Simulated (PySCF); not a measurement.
## `C[Se@@](=O)[C@@H]1C=CC1`, C₅H₈OSe

Geometry (Å), atoms numbered from 1 in this order:
```xyz
15

C     1.713    0.930   -0.613
Se    0.723   -0.345   -1.738
O     1.446   -1.745   -1.449
C    -0.932   -0.416   -0.610
C    -1.285    0.818    0.155
C    -1.088    0.246    1.341
C    -0.714   -1.091    0.763
H     2.729    0.964   -1.001
H     1.251    1.909   -0.666
H     1.720    0.556    0.409
H    -1.704   -0.853   -1.247
H    -1.593    1.794   -0.174
H    -1.174    0.577    2.360
H    -1.402   -1.905    0.985
H     0.305   -1.431    0.945
```

Level of theory: PySCF 2.14.0, TDDFT LC-wPBE/def2-SVPD circular dichroism and optical rotation, one conformer, gas phase. Geometry: GFN2-xTB.

The molecule is flexible and this is one conformer; a measurement averages over conformers. The calculation is non-relativistic, which matters for the atoms heavier than Zn.

Stereocentres: Se2 R, C4 S.

(1) Give the optical rotatory dispersion at 633, 589.3, 546, 436, 405, 365, 355 nm.

(2) And for the mirror image at 589.3 nm?

(3) What is the molar rotation [Φ] = [α]·M/100 of the geometry above at 589.3 nm?

Answers

(1) [α] in deg dm⁻¹ (g/mL)⁻¹:
```csv
λ (nm),origin-invariant length gauge,modified velocity gauge,length gauge (centre of mass),isotropic polarisability (au)
633,+19.9,+28.6,+23.5,87.2
589.3,+22.1,+32.2,+26.4,87.5
546,+24.4,+36.4,+29.6,88.0
436,+27.2,+48.0,+37.0,90.1
405,+24.4,+49.5,+36.7,91.1
365,+11.8,+45.3,+29.6,92.9
355,+5.7,+41.9,+25.3,93.5
```

(2) -22.1 deg dm⁻¹ (g/mL)⁻¹ (origin-invariant length gauge): the same size and the opposite sign.

(3) With M = 163.09 g/mol, +36.1 deg cm² dmol⁻¹ (origin-invariant length gauge).

The first excitation lies at 5.57 eV (223 nm) with R = +12.7 × 10⁻⁴⁰ esu² cm² (velocity form).

Cost: a run of the PySCF calculation behind this (15 atoms in its input) took 2.1 min (wall time) on one thread of Arm Neoverse V1, with a peak memory of 0.99 GiB. The host was shared with other jobs, which can slow a run.
